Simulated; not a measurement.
`BB(C)Cl`, charge 0, multiplicity 1.

(1) Give a relaxed structure at PBE0-D4/def2-TZVP. (Best estimate.)

Answers

(1) Computed: 
Cartesian coordinates in Å:
```
B 1.018 -0.101 1.274
B 0.358 0.062 -0.238
C -1.124 0.072 -0.710
Cl 1.641 0.191 -1.463
H 1.301 0.855 1.938
H 1.288 -1.174 1.734
H -1.284 0.712 -1.582
H -1.364 -0.952 -1.027
H -1.834 0.335 0.075
```
This is one stationary point; other conformers may exist.

Wall-clock times of runs on this molecule (9 atoms): PBE0-D4/def2-TZVP relaxation, 60 s; PBE0-D4/def2-TZVP vibrational analysis, 2.2 min. They ran on 2 threads of Arm Neoverse V1. The hosts were shared, and the program was a development build.
